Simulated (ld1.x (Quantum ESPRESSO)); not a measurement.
## How hard is this Pa TM potential?

```json
{
  "Element": "Pa",
  "Generator": "ld1.x (Quantum ESPRESSO) 7.5",
  "Type": "norm-conserving Troullier–Martins (Kleinman–Bylander form)",
  "Functional": "PW91",
  "Relativity": "fully relativistic",
  "Frozen core": "[Rn]",
  "Valence charge": "5",
  "Reference configuration": "5f2 6d1 7s1.75 7p0.25",
  "Partial waves": "7s (bound): rc 2.75 bohr; 7p (bound): rc 3.15 bohr; 5f (bound): rc 1.80 bohr; 6d (bound): rc 2.95 bohr",
  "Local potential": "the d channel",
  "Core correction": "a·sin(br)/r model core inside 1.90 bohr"
}
```

Open shells are filled in proportion to 2j + 1 (rel_dist='average').

The pseudo-atom Hamiltonian at the reference potential is diagonalised in spherical Bessel functions j_l(qr) that vanish at 20 bohr, with q² up to the cutoff. All-electron valence levels (Ry): 7s -0.3254, 7p1/2 -0.1321, 7p3/2 -0.0911, 5f5/2 -0.2213, 5f7/2 -0.1700, 6d3/2 -0.2181, 6d5/2 -0.1833.

**Question.** How do the lowest levels (Ry) of each channel move with the cutoff, and are there ghosts?

**Answer.**

```tsv
cutoff (Ry)	s #1	s #2	p1/2 #1	p1/2 #2	p3/2 #1	p3/2 #2	f5/2 #1	f5/2 #2	f7/2 #1	d3/2 #1	d5/2 #1	Σ f·Δε (mRy)
8	-0.5104	-0.3198	-0.1232	0.0229	-4.0275	-0.0819	0.0732	0.1889	0.0732	-0.1943	-0.1943	544.7
15	-0.5318	-0.3241	-0.1316	0.0189	-6.7556	-0.0827	0.0732	0.1883	0.0732	-0.1963	-0.1963	534.3
21	-0.5363	-0.3249	-0.1317	0.0189	-8.7515	-0.0846	0.0731	0.1877	0.0731	-0.1963	-0.1963	532.3
35	-0.5373	-0.3252	-0.1320	0.0187	-11.2818	-0.0908	0.0724	0.1740	0.0724	-0.1963	-0.1963	529.2
45	-0.5375	-0.3253	-0.1321	0.0187	-11.3017	-0.0909	-0.0055	0.0758	0.0144	-0.1963	-0.1963	395.9
60	-0.5377	-0.3254	-0.1321	0.0187	-11.3056	-0.0910	-0.1759	0.0742	-0.1323	-0.1963	-0.1963	82.1
80	-0.5377	-0.3254	-0.1321	0.0187	-11.3186	-0.0910	-0.2195	0.0741	-0.1686	-0.1963	-0.1963	3.1
110	-0.5377	-0.3254	-0.1321	0.0187	-11.3190	-0.0910	-0.2213	0.0741	-0.1699	-0.1963	-0.1963	0.1
400	-0.5377	-0.3254	-0.1321	0.0187	-11.3194	-0.0910	-0.2213	0.0741	-0.1700	-0.1963	-0.1963	0.0
```

Result: ghost states, extra bound levels that the all-electron valence spectrum of the same l lacks: p3/2 at -154.0 eV, s at -7.3 eV (a true bound ghost makes a file unfit for plane-wave use); 10 mRy is reached at 80 Ry and 1 mRy at 90 Ry.

Note: ghost states, extra bound levels that the all-electron valence spectrum of the same l lacks: p3/2 at -154.0 eV, s at -7.3 eV. A true bound ghost makes a file unfit for plane-wave use. The potential misses its own reference levels by up to 0.3 eV. 3 of 7 tests not solved or not reliable.

Time and hardware: the run behind this took 5.8 s (wall time) on one thread (processor not recorded).
